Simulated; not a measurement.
The numbers below are computed, except where a source is named.
Task: Coulomb parameter of the 3d shell of the nickel ion Ni3+ in the model configuration [Ar] 3d5.5 4s1.5, as a second difference U = [E(n + 0.5) + E(n - 0.5) - 2 E(n)] / (0.5)^2 with all orbitals relaxed. "Bare": the charge of the atom changes with n. "Screened": the 4s shell takes up the change at fixed total charge, which measures U(3d,3d) + U(4s,4s) - 2 U(3d,4s). Level of theory: Dirac Kohn-Sham, PBEsol, spin-unpolarised, spherical densities, finite nucleus; open shells are shared between the two j in proportion to 2j + 1; Fermi nuclear charge, rms radius 3.7757 fm (a radial shooting solver on a logarithmic mesh with Libxc functionals). Estimate both.

Result: U(bare) = 21.867 eV, U(screened by 4s) = 5.826 eV.

Cost: 5 timed runs behind this took 0.09 to 0.1 s of wall time each (median 0.09 s), on one thread (processor not recorded).
